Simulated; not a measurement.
**Molecular dynamics of C3H11AlN2**

Input:

```yaml
crystal:
  periodic: [false, false, false]
  atoms:
    - { symbol: C, position_ang: [0.364733, -1.907134, -0.054582] }
    - { symbol: "N", position_ang: [0.293714, -0.497753, 0.468803] }
    - { symbol: C, position_ang: [-0.386453, 0.554729, -0.499162] }
    - { symbol: C, position_ang: [0.627358, 1.170893, -1.486612] }
    - { symbol: "N", position_ang: [-1.077733, 1.461998, 0.436165] }
    - { symbol: Al, position_ang: [-0.99143, 0.203078, 1.812829] }
    - { symbol: H, position_ang: [-0.660833, -2.261885, -0.235353] }
    - { symbol: H, position_ang: [0.939739, -1.963755, -0.99358] }
    - { symbol: H, position_ang: [0.839232, -2.553354, 0.699974] }
    - { symbol: H, position_ang: [1.284532, -0.180975, 0.632718] }
    - { symbol: H, position_ang: [-1.12374, -0.062251, -1.056562] }
    - { symbol: H, position_ang: [1.115715, 0.397016, -2.093909] }
    - { symbol: H, position_ang: [0.099349, 1.858877, -2.159039] }
    - { symbol: H, position_ang: [1.397257, 1.738673, -0.946399] }
    - { symbol: H, position_ang: [-0.379124, 2.233817, 0.610954] }
    - { symbol: H, position_ang: [-0.253867, 0.602526, 3.05666] }
    - { symbol: H, position_ang: [-2.107249, -0.795101, 1.847196] }
magnetization:
  spin_polarized: true
basis:
  gaussian: { orbitals: STO-3G }
hamiltonian:
  xc: pbe0
  dispersion: d4
md:
  timestep: 0.5
  n_steps: 248
  ensemble: nve
  temperature: 1500.0
  initial_velocities: maxwell_boltzmann
  seed: 431925
```

Launched with:

```bash
$ dft run input.yaml --threads 1 --pin off --max-ram 2048MiB --backend cpu --events-out ev --progress --plain --runs-dir out
```

It starts from a relaxed structure.

Output, in part (step lines, the closing report, with atoms numbered from 0):

```
md step     0: t =     0.00 fs  T =  1500.0 K  F+E_penalty+E_count = -12702.04772100 eV  E_kin = 2.908350 eV  conserved = -12699.13937103 eV  (25 SCF iters)
[... lines left out ...]
Total energy: -12700.26894541 eV, -466.7262751922 hartree
Atom 0 at     0.304621    -1.848264    -0.072410 Å, force    -1.053442    -2.256089     1.907476 eV/Å
Atom 1 at     0.388183    -0.399945     0.396272 Å, force     1.129418    -2.757029     0.074532 eV/Å
Atom 2 at    -0.346797     0.499267    -0.527412 Å, force    -1.807067     2.141742    -1.271087 eV/Å
Atom 3 at     0.608399     1.170944    -1.512248 Å, force     3.878300     1.110562    -2.272228 eV/Å
Atom 4 at    -1.051485     1.455407     0.416908 Å, force     0.571789    -0.718915     1.588920 eV/Å
Atom 5 at    -1.035476     0.183069     1.896669 Å, force    -1.053178    -1.950682    -2.792951 eV/Å
Atom 6 at    -0.654786    -2.165762    -0.510822 Å, force    -0.294824     1.069948    -0.187050 eV/Å
Atom 7 at     1.060588    -2.232454    -0.785382 Å, force     0.358542     0.611596     0.529233 eV/Å
Atom 8 at     0.269535    -2.436903     0.893695 Å, force     0.913910     0.161766    -1.116801 eV/Å
Atom 9 at     1.435702    -0.251119     0.257608 Å, force    -0.490861     0.692153     0.684440 eV/Å
Atom 10 at    -1.134949    -0.065799    -1.093040 Å, force     0.580772     0.048356     0.401049 eV/Å
Atom 11 at     1.190053     0.499624    -2.208531 Å, force    -0.976877    -0.397174     0.999191 eV/Å
Atom 12 at     0.271617     1.910220    -2.252725 Å, force    -1.482813    -0.085136     0.521739 eV/Å
Atom 13 at     1.473136     1.754541    -1.070298 Å, force    -1.243688    -0.767106     0.653100 eV/Å
Atom 14 at    -0.152658     1.917278     0.799778 Å, force    -0.512382     0.660603    -0.369900 eV/Å
Atom 15 at    -0.805266     0.489522     3.279324 Å, force     0.950711     1.098979     1.351907 eV/Å
Atom 16 at    -1.830748    -1.178727     1.938881 Å, force     0.531691     1.336427    -0.701569 eV/Å
Dipole moment:     0.775137    -0.340639    -0.451579 e Å
```

The steps, from the saved trajectory:

```tsv
time (fs)	T (K)	potential energy less start (eV)	conserved less start (meV/atom)
0.0	1500	0.000	0.00
4.0	796	1.374	0.50
8.0	597	1.760	0.53
12.0	626	1.701	0.43
16.0	445	2.050	0.30
20.0	671	1.612	0.23
24.0	844	1.278	0.39
28.0	931	1.109	0.37
32.0	943	1.086	0.32
36.0	719	1.520	0.31
40.0	617	1.719	0.38
44.0	618	1.718	0.43
48.0	550	1.848	0.35
52.0	760	1.439	0.25
56.0	834	1.296	0.25
60.0	544	1.862	0.50
64.0	725	1.510	0.45
68.0	867	1.232	0.30
72.0	768	1.425	0.33
76.0	863	1.238	0.25
80.0	768	1.426	0.35
84.0	657	1.643	0.49
88.0	729	1.502	0.37
92.0	615	1.724	0.46
96.0	868	1.229	0.27
100.0	767	1.426	0.31
104.0	713	1.534	0.42
108.0	945	1.082	0.31
112.0	647	1.663	0.54
116.0	747	1.468	0.44
120.0	911	1.147	0.26
124.0	586	1.779	0.38
```

All steps were run. The conserved energy stayed within 0.63 meV per atom of its start (net change 0.38 meV per atom), so the integration is sound. The temperature averaged 0.51 of the 1500 K drawn at the start: a run that starts near a minimum puts about half its kinetic energy into the potential. A run of 0.12 ps of so small a system gives no equilibrium averages. Limits of this set-up: minimal basis.

The same pairs are bonded in the first frame and the last. Pairs count as bonded within 1.25 times the sum of covalent radii (0.12 Å more for H–H).

Last frame:

```xyz
17
Properties=species:S:1:pos:R:3
C 0.305 -1.848 -0.072
N 0.388 -0.400 0.396
C -0.347 0.499 -0.527
C 0.608 1.171 -1.512
N -1.052 1.455 0.417
Al -1.036 0.183 1.897
H -0.655 -2.166 -0.511
H 1.061 -2.232 -0.785
H 0.270 -2.437 0.894
H 1.436 -0.251 0.258
H -1.135 -0.066 -1.093
H 1.190 0.500 -2.208
H 0.272 1.910 -2.253
H 1.473 1.754 -1.070
H -0.153 1.917 0.800
H -0.805 0.489 3.279
H -1.831 -1.179 1.939
```

Time of the run: 21 min on 1 thread of Arm Neoverse V2, on a shared host, peak memory 0.17 GiB.
